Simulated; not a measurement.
Calculated with an electronic-structure code (gas phase, PBE0-D4/def2-TZVP geometries, no zero-point term in ΔE). CBS: MP2 limit from def2 TZ/QZ plus the TZ coupled-cluster correction, frozen cores. DFT in def2-TZVPP. B3LYP here is the variant with VWN-RPA as its local correlation; programs differ in this. For Ge outer-core shells are correlated without core-valence functions, which leaves a few kJ/mol of doubt a bond. Scalar relativity is left out up to krypton. One conformer a species, not always the lowest.

Reaction (redistribution): `[GeH3][SiH]1BO1` + `FC[SiH](F)F` → `F[SiH]1BO1` + `F[SiH](F)[CH2][GeH3]`

CCSD(T)/CBS gives -57.2 kcal/mol.

Another level gave -55.7 kcal/mol. Which?
A. r2SCAN/def2-TZVPP
B. ωB97M-V/def2-TZVPP
C. B3LYP-D4/def2-TZVPP
D. SCS-MP2/def2-TZVPP

B. ωB97M-V -55.7, r2SCAN -53.9, SCS-MP2/def2-TZVPP -58.8, B3LYP-D4 -52.8 kcal/mol.

Largest T1 diagnostic among the species: 0.015.

From PBE to PBE0 (25 % exact exchange), in def2-TZVPP and without D4, ΔE moves by −2.9 kcal/mol.

CCSD(T)/CBS has its own doubt, a few kJ/mol and more with outer-core shells, so smaller differences from it don't rank the levels.

Wall times of runs on species here (6 to 11 atoms): PBE0-D4/def2-TZVPP single point (4 runs), 0.95 to 6.5 s each; PBE0-D4/def2-TZVP vibrational analysis (3 runs), 37 s to 2.2 min each. They ran on 2 to 4 threads of various AMD EPYC and Arm Neoverse processors. The hosts were shared, and the program was a development build.
